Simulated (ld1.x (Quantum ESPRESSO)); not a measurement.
# How hard is this zirconium (Zr) TM potential?

| Item | Value |
| --- | --- |
| Element | Zr |
| Generator | ld1.x (Quantum ESPRESSO) 7.5 |
| Type | norm-conserving Troullier–Martins (Kleinman–Bylander form) |
| Functional | PBE |
| Relativity | non-relativistic |
| Frozen core | [Ar] 3d10 |
| Valence charge | 12 |
| Reference configuration | 4s2 4p6 4d2 5s1.75 5p0.25 |
| Partial waves | 4s (bound): rc 2.00 bohr; 4p (bound): rc 1.90 bohr; 4d (bound): rc 1.50 bohr; 4f channel at 0.05 Ry: rc 2.15 bohr |
| Local potential | all-electron potential smoothed inside 1.80 bohr (lloc = -1) |
| Core correction | none |

Occupied shells without a wave of their own: 5p, 5s. They enter only through the test configuration that unscreens the potential.

The pseudo-atom Hamiltonian at the reference potential is diagonalised in spherical Bessel functions j_l(qr) that vanish at 20 bohr, with q² up to the cutoff. All-electron valence levels (Ry): 4s -3.8606, 5s -0.3272, 4p -2.3920, 5p -0.1213, 4d -0.3105.

Question: How do the lowest levels (Ry) of each channel move with the cutoff, and are there ghosts?

Answer:

| cutoff (Ry) | s #1 | s #2 | p #1 | p #2 | d #1 | f #1 | f #2 | Σ f·Δε (mRy) |
| --- | --- | --- | --- | --- | --- | --- | --- | --- |
| 8 | -3.8136 | -0.3426 | -2.0925 | -0.0978 | -0.1075 | 0.0904 | 0.2041 | 2310.5 |
| 12 | -3.8221 | -0.3455 | -2.3338 | -0.1158 | -0.1964 | 0.0904 | 0.2040 | 658.1 |
| 18 | -3.8506 | -0.3457 | -2.3884 | -0.1215 | -0.2714 | 0.0904 | 0.2039 | 121.9 |
| 25 | -3.8583 | -0.3457 | -2.3895 | -0.1217 | -0.2974 | 0.0904 | 0.2039 | 47.4 |
| 30 | -3.8586 | -0.3458 | -2.3906 | -0.1217 | -0.3053 | 0.0904 | 0.2039 | 24.2 |
| 40 | -3.8598 | -0.3466 | -2.3918 | -0.1218 | -0.3099 | 0.0904 | 0.2039 | 4.3 |
| 50 | -3.8605 | -0.3468 | -2.3919 | -0.1218 | -0.3105 | 0.0904 | 0.2039 | 0.7 |
| 60 | -3.8605 | -0.3469 | -2.3919 | -0.1218 | -0.3105 | 0.0904 | 0.2039 | 0.3 |
| 400 | -3.8606 | -0.3469 | -2.3920 | -0.1218 | -0.3105 | 0.0904 | 0.2039 | 0.0 |

Result: no extra level below or beside the all-electron valence levels (s, p, d, f tested); 10 mRy is reached at 40 Ry and 1 mRy at 50 Ry.

Its largest configuration-test error is -818 meV.

Run time: the calculation behind this needed 1.9 s (wall time) on one thread (processor not recorded).
